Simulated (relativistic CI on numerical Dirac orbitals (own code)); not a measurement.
# Mc XCIX: q coefficients and field-shift factors

Calculated at this level of theory: Dirac-Coulomb-Breit CI, orbitals from a KLI potential per configuration, derivatives by finite differences, unscaled Slater integrals, QED left out (own radial code, finite nucleus).

CI space (outside the closed core [Ne]): 3s²3p⁵, 3s²3p⁴3d, 3s3p⁶, 3s²3p³3d², 3s3p⁵3d, 3p⁵3d², 3s3p⁴3d², 3p⁶3d. Levels of other configurations are missing.

With x = (α/α₀)² − 1 an excitation energy changes as ω = ω₀ + qx; K = 2q/ω₀ is the relative enhancement. Terms are leading LS components, so labels can repeat. The field-shift factor is F = δν/δ⟨r²⟩ for the transition from the lowest level.

Lowest level 3s²3p⁵ ²P°3/2.

| Level | ω₀ (cm⁻¹) | q (cm⁻¹) | F (GHz/fm²) |
| --- | --- | --- | --- |
| 3s²3p⁴3d ²D3/2 | 3477331 | 456700 | 1220 |
| 3s²3p⁴3d ⁴D5/2 | 3573249 | 442000 | 1240 |
| 3s²3p⁴3d ²F7/2 | 3577597 | 409400 | 1250 |
| 3s²3p⁴3d ⁴P1/2 | 3589242 | 462000 | 1180 |
| 3s²3p⁴3d ²D3/2 | 3902640 | 472100 | 1290 |
| 3s²3p³3d² ⁴F°3/2 | 7145136 | 944700 | 2580 |
| 3s²3p³3d² ²G°7/2 | 7231672 | 901500 | 2600 |
| 3s²3p³3d² ²F°5/2 | 7235989 | 928600 | 2560 |
| 3s²3p³3d² ⁴D°1/2 | 7251506 | 949100 | 2520 |
| 3s²3p³3d² ²P°3/2 | 7634631 | 995000 | 2610 |
| 3s²3p⁴3d ²F7/2 | 8313227 | 5.54e+06 | 2920 |
| 3s²3p⁴3d ⁴F9/2 | 8329378 | 5.523e+06 | 2970 |
| 3s²3p⁴3d ²P1/2 | 8489029 | 5.592e+06 | 2730 |
| 3s²3p⁴3d ²D5/2 | 8767815 | 5.592e+06 | 2970 |
| 3s²3p⁴3d ²P3/2 | 8872162 | 5.604e+06 | 2980 |
| 3s²3p⁴3d ²D5/2 | 8933701 | 5.607e+06 | 2910 |
| 3s²3p³3d² ⁴G°9/2 | 11914309 | 5.992e+06 | 4270 |
| 3s²3p³3d² ⁴F°7/2 | 11998293 | 6.017e+06 | 4240 |
| 3s²3p³3d² ²H°11/2 | 12155654 | 5.966e+06 | 4290 |
| 3s²3p³3d² ²F°5/2 | 12178403 | 6.047e+06 | 4210 |
| 3s²3p³3d² ⁴D°3/2 | 12182343 | 6.066e+06 | 4170 |
| 3s²3p³3d² ⁴P°1/2 | 12192418 | 6.067e+06 | 4190 |
| 3s²3p³3d² ⁴D°5/2 | 12196497 | 6.07e+06 | 4260 |

At this charge energies of transitions that change n are usually good to better than 1 %, and those within a shell (Δn = 0) to a few per cent.

(1) Which transition from the lowest level has the largest |K|?

Results:

(1) 3s²3p⁴3d ²F7/2 at 8313227 cm⁻¹, K = 1.33.
